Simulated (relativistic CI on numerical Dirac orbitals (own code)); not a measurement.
# Radial parameters of Pa⁶⁺

These numbers are calculated, not measured: Dirac-Coulomb-Breit CI, separate exchange-only KLI orbitals for each configuration, model QED (radiative potential, 1s self-energy scaled to tabulated hydrogen-like ionisation energies), unscaled Slater integrals (own radial code, finite nucleus).

Slater integrals F^k, G^k are unscaled and averaged over j, outside the closed core [Xe] 4f14 5d10; ζ comes from projecting the Hamiltonian with its Breit term on Σ l·s of the shell.

- 6s²6p⁵: ζ(6p) = 55926 cm⁻¹; <r>(6p) = 1.682, <r^2>(6p) = 3.15 (bohr units).
- 6s²6p⁴6d: F^2(6p,6p) = 64587, ζ(6p) = 56785, F^2(6p,6d) = 51998, G^1(6p,6d) = 57425, G^3(6p,6d) = 36995, ζ(6d) = 3735.9 cm⁻¹; <r>(6p) = 1.674, <r^2>(6p) = 3.122, <r>(6d) = 2.14, <r^2>(6d) = 5.103 (bohr units).
- 6s²6p⁴5f: F^2(6p,6p) = 63901, ζ(6p) = 54706, F^2(6p,5f) = 60668, G^2(6p,5f) = 41930, G^4(6p,5f) = 31249, ζ(5f) = 1662.1 cm⁻¹; <r>(6p) = 1.694, <r^2>(6p) = 3.196, <r>(5f) = 1.312, <r^2>(5f) = 2.01 (bohr units).

Averages of the first 10 configurations, taken without configuration mixing, which lowers the lowest level and can move excited configurations by several eV; other configurations of the list can lie among them:

```csv
Configuration,Parity,States,Average energy above the lowest level (eV)
6s²6p⁵,odd,6,4.1
6s6p⁶,even,2,33.3
6s²6p⁴6d,even,150,33.7
6s²6p⁴5f,odd,210,22.4
6s²6p⁴6f,odd,210,57.8
6s6p⁵6d,odd,120,62.0
6s²6p³5f6d,even,2800,51.7
6s²6p⁴7s,even,30,40.3
6s²6p⁴6g,even,270,73.7
6s²6p⁴7p,odd,90,49.0
```

Time and hardware: the run behind this took 2.6 s (wall time) on one thread of Arm Neoverse N1. The host was shared with other jobs.
